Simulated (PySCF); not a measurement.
These 2 structures share the formula C2H6GaN. Method used: PBE0-D3(BJ)/def2-SVP geometry optimisation, gas phase (PySCF 2.14.0). One conformer each; no zero-point energy, no entropy. No frequencies were run at this level. Point groups hold within 0.08 Å.

Question: Rank from lowest to highest electronic energy at this level (kJ/mol).
A. `CC#[N+][GaH3-]`
B. `[H][Ga]([H])([H])<-[C-]#[N+]C` (Ga(CNMe)H3)

Answer: A (0.0), B (75.8).

```
                       SMILES       E (Eh)  E rel (kJ/mol)  dipole (D)  point group      A, B, C (MHz)
               CC#[N+][GaH3-]  -2058.63692             0.0        7.63     near C3v  47488, 1360, 1360
[H][Ga]([H])([H])<-[C-]#[N+]C  -2058.60805            75.8        7.58          C3v  47615, 1356, 1356
```

Question: How do the relative energies change in single points at PBE0/def2-SVPD (no added dispersion term) on the same geometries?

Answer: 
| SMILES | PBE0-D3(BJ)/def2-SVP (kJ/mol) | PBE0/def2-SVPD (kJ/mol) | shift |
| --- | --- | --- | --- |
| CC#[N+][GaH3-] | 0.0 | 0.0 | 0.0 |
| [H][Ga]([H])([H])<-[C-]#[N+]C | 75.8 | 74.2 | -1.6 |

Each column counts from its own lowest isomer. The order is unchanged; the largest shift is 1.6 kJ/mol.

Wall time of the runs with 10 atoms in the input: TDDFT PBE0/def2-SVPD (2 runs), 9.6 to 49 s each; PBE0-D3(BJ)/def2-SVP geometry optimisation (2 runs), 23 to 77 s each. They ran on one thread of Intel Xeon 6975P-C or Intel Xeon at 2.5 GHz (where recorded). The times give a sense of scale, and aren't a controlled comparison. Some hosts were shared with other jobs.
